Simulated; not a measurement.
```xyz
13

N    -1.151   -0.890    1.476
Si   -1.383   -0.103   -0.033
C     0.039    0.957   -0.630
Ge    1.769    0.049   -0.535
H    -0.578   -1.714    1.553
H    -1.182   -0.382    2.344
H    -1.607   -1.169   -1.047
H    -2.598    0.748    0.096
H     0.107    1.877   -0.040
H    -0.143    1.251   -1.669
H     1.646   -1.386   -1.085
H     2.835    0.797   -1.357
H     2.246   -0.035    0.926
```

Charge 0, multiplicity 1.

(1) List the r2SCAN/def2-TZVPP orbital energies in eV. (Best estimate.)

Results:

(1) Computed: Occupied: -10833.94, -1790.90, -1349.05, -1199.10, -1199.10, -1199.09, -384.72, -272.76, -167.23, -141.29, -116.92, -116.92, -116.91, -96.16, -96.15, -96.13, -30.22, -30.22, -30.21, -30.15, -30.14, -22.13, -18.12, -13.83, -13.16, -12.53, -10.75, -9.81, -9.41, -8.39, -8.30, -8.04, -7.56, -6.21. Lowest empty: 0.08, 0.52, 1.11, 1.13, 1.43, 1.77, 2.12, 2.37.
